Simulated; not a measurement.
Ra29+, 59 electrons, occupied as [Kr] 4d10 4f13.

Method: non-relativistic Kohn-Sham, TPSS, spin-polarised, spherical densities, point nucleus; open shells are filled with parallel spins first (spin-orbit coupling, left out, can overturn this in heavy ions); meta-GGA in the generalised Kohn-Sham scheme; relativity is left out, which matters for an element this heavy; computed with a radial shooting solver on a logarithmic mesh with Libxc functionals.

Energy parts (eV):
total: -618369.86
kinetic: 618270.01
electron-nucleus: -1418183.48
Hartree: 191718.42
exchange-correlation: -10174.80

Orbitals (lengths in bohr, moments of r in powers of bohr):
\begin{tabular}{lrrrr}
orbital & occ. & eigenvalue (eV) & <r^4> & <r^2> \\ \hline
1s down & 1 & -92447.78 & 3.919e-07 & 0.0003945 \\
1s up & 1 & -92447.78 & 3.919e-07 & 0.0003945 \\
2s up & 1 & -16539.70 & 0.00006175 & 0.006077 \\
2s down & 1 & -16539.66 & 0.00006175 & 0.006077 \\
2p up & 3 & -16000.62 & 0.00003840 & 0.004469 \\
2p down & 3 & -16000.59 & 0.00003840 & 0.004469 \\
3s up & 1 & -4687.602 & 0.002004 & 0.03678 \\
3s down & 1 & -4686.236 & 0.002003 & 0.03677 \\
3p up & 3 & -4427.556 & 0.001747 & 0.03364 \\
3p down & 3 & -4426.320 & 0.001746 & 0.03363 \\
3d up & 5 & -3944.548 & 0.001126 & 0.02556 \\
3d down & 5 & -3943.656 & 0.001125 & 0.02555 \\
4s up & 1 & -1710.691 & 0.03757 & 0.1634 \\
4s down & 1 & -1709.166 & 0.03760 & 0.1635 \\
4p up & 3 & -1591.907 & 0.03856 & 0.1640 \\
4p down & 3 & -1590.358 & 0.03861 & 0.1641 \\
4d up & 5 & -1372.335 & 0.03964 & 0.1623 \\
4d down & 5 & -1370.705 & 0.03971 & 0.1625 \\
4f up & 7 & -1072.269 & 0.03807 & 0.1502 \\
4f down & 6 & -1070.396 & 0.03821 & 0.1504 \\
5s up & 0 & -857.0782 & 0.4332 & 0.5684 \\
5s down & 0 & -856.4592 & 0.4340 & 0.5690 \\
5p up & 0 & -805.8525 & 0.4763 & 0.5939 \\
5p down & 0 & -805.2525 & 0.4773 & 0.5945 \\
\end{tabular}

The highest occupied level is 4f down at -1070.4 eV. The spin density at the nucleus is -1.496 e/bohr^3 (1s 0.002, 2s -0.287, 3s -2.759, 4s 1.548). The density falls to 0.001 e/bohr^3 at r = 1.18 bohr. For comparison, the ionisation energy in NIST's Atomic Spectra Database is 1040 eV (theoretical). In exact Kohn-Sham theory the highest level is minus the ionisation energy, but local and semilocal functionals leave it too shallow, through self-interaction and a potential that decays too fast; potentials with the right tail come closer. The electron density at the nucleus is 4.906e+05 e/bohr^3. Summed over all electrons, <r^2> = 5.460 bohr^2, which gives a Langevin (diamagnetic) susceptibility term of -4.32 x 10^-6 cm^3/mol. Virial ratio -V/T = 2.00016.

Timing: the run behind this took 0.21 s (wall time) on one thread (processor not recorded).
